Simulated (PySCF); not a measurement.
## Broadened absorption spectrum of RuCp(CO)2F

Compound: RuCp(CO)2F, C₇H₅FO₂Ru (singlet state).
SMILES: `[O+]#[C-]->[Ru+]1234([F])(<-[C-]#[O+])<-[cH]5[cH]->1[cH]->2[cH-]->3[cH]->45`

Theory: TDDFT PBE0/def2-SVPD, vertical, gas phase, core orbitals frozen in the response, def2 core potentials past Kr (PySCF). Geometry: PBE0-D3(BJ)/def2-SVP; no solvent, vibrations or thermal averaging. Spin–orbit coupling is left out.

Computed states:

| state | E (eV) | f |
| --- | --- | --- |
| S1 | 3.29 | 0.0013 |
| S2 | 3.60 | 0.0012 |
| S3 | 4.05 | 0.012 |
| S4 | 4.38 | 0.0001 |
| S5 | 4.71 | 0.0062 |
| S6 | 4.81 | 0.012 |
| S7 | 4.85 | 0.0001 |
| S8 | 5.07 | 0.0000 |
| S9 | 5.18 | 0.0015 |
| S10 | 5.19 | 0.0033 |

Broadening: Gaussians 0.5 eV wide at half height, area fixed by f = 4.319×10⁻⁹ ∫ε dν̃. The width is an assumption, not a result. The curve ends short of the highest state used, and states not computed would add to its high-energy end.

Q: Give the broadened spectrum and its maxima.

A: 
(E (eV), ε (L mol⁻¹ cm⁻¹)): (2.54, 0), (2.59, 0), (2.64, 1), (2.68, 1), (2.73, 2), (2.78, 4), (2.83, 7), (2.87, 10), (2.92, 16), (2.97, 24), (3.02, 33), (3.06, 42), (3.11, 55), (3.16, 67), (3.21, 79), (3.25, 88), (3.30, 97), (3.35, 104), (3.40, 110), (3.45, 116), (3.49, 123), (3.54, 134), (3.59, 153), (3.64, 182), (3.68, 215), (3.73, 270), (3.78, 338), (3.83, 416), (3.87, 480), (3.92, 554), (3.97, 612), (4.02, 644), (4.06, 647), (4.11, 623), (4.16, 574), (4.21, 510), (4.25, 458), (4.30, 405), (4.35, 375), (4.40, 380), (4.45, 423), (4.49, 484), (4.54, 585), (4.59, 704)

Maxima: 306 nm (4.05 eV), ε about 650, made up of S3 (98%) (ε in L mol⁻¹ cm⁻¹; maxima over ε = 5, shares over 10%). At its high-energy end, 4.59 eV, the curve is still rising (ε about 700, from S5 and S6).

Q: Coming from long wavelengths, where does ε first pass 100 L mol⁻¹ cm⁻¹?

A: At about 373 nm (3.32 eV), 0.03 eV above S1.

Q: On this curve, what absorbance would a 10⁻³ mol/L sample give at 308 nm over a 1 cm path?

A: 308 nm is 4.025 eV, where ε is about 650 L mol⁻¹ cm⁻¹, so A = ε c l ≈ 0.65 (Beer–Lambert, with the gas-phase spectrum and the assumed width).

Q: What would ε be at 4.05 eV, the highest of these maxima, with half the width (0.25 eV)?

A: About 1270 L mol⁻¹ cm⁻¹ against 648, a factor of about 1.96; a lone state at its own centre would give exactly 2.

All these states lie below the vertical ionisation energy of 8.36 eV (ΔSCF).

The TDDFT PBE0/def2-SVPD run behind this (16 atoms in its input) took 27 min on one thread of Intel Xeon at 2.5 GHz, with a peak memory of 1.5 GiB. The host was shared with other jobs, which can slow a run.
